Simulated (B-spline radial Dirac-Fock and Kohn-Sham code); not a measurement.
Model: Dirac-Fock densities. Program: a radial B-spline solver.

Question: This computed X-ray form factor belongs to an atom or ion in its tabulated ground configuration. Which?

```
sin θ/λ (Å⁻¹)      f₀
         0.08  18.889
         0.12  18.752
         0.15  18.615
         0.19  18.388
         0.29  17.622
         0.54  14.856
            1   9.651
         2.85   3.638
         4.34   1.776
```

Answer: Rb¹⁸⁺, with 19 electrons in [Ar] 3d1. f₀ tends to the number of electrons as s goes to zero, which the first rows give only roughly, and the rate of fall reflects the nuclear charge, 37.

Question: This computed X-ray form factor belongs to an atom or ion in its tabulated ground configuration. Which?

```tsv
sin θ/λ (Å⁻¹)	f₀
0.1	37.911
0.35	36.936
0.45	36.269
0.5	35.883
0.6	35.017
0.8	32.980
1.6	23.638
2.5	16.278
3	13.720
```

Answer: Es⁶¹⁺, with 38 electrons in [Kr] 4d2. f₀ tends to the number of electrons as s goes to zero, which the first rows give only roughly, and the rate of fall reflects the nuclear charge, 99.

Question: This computed X-ray form factor belongs to an atom or ion in its tabulated ground configuration. Which?

```tsv
sin θ/λ (Å⁻¹)	f₀
0.05	90.221
0.1	88.004
0.2	80.620
0.25	76.287
1	37.434
1.8	21.413
2	18.977
4	9.560
5	6.949
```

Answer: Cm⁵⁺, with 91 electrons in [Rn] 5f5. f₀ tends to the number of electrons as s goes to zero, which the first rows give only roughly, and the rate of fall reflects the nuclear charge, 96.

Question: This computed X-ray form factor belongs to an atom or ion in its tabulated ground configuration. Which?

```
sin θ/λ (Å⁻¹)      f₀
         0.07  18.991
         0.12  18.973
         0.25  18.882
         0.41  18.685
         0.52  18.497
         0.67  18.176
         0.86  17.672
          2.3  12.087
         6.17   5.037
```

Answer: Ra⁶⁹⁺, with 19 electrons in [Ar] 3d1. f₀ tends to the number of electrons as s goes to zero, which the first rows give only roughly, and the rate of fall reflects the nuclear charge, 88.
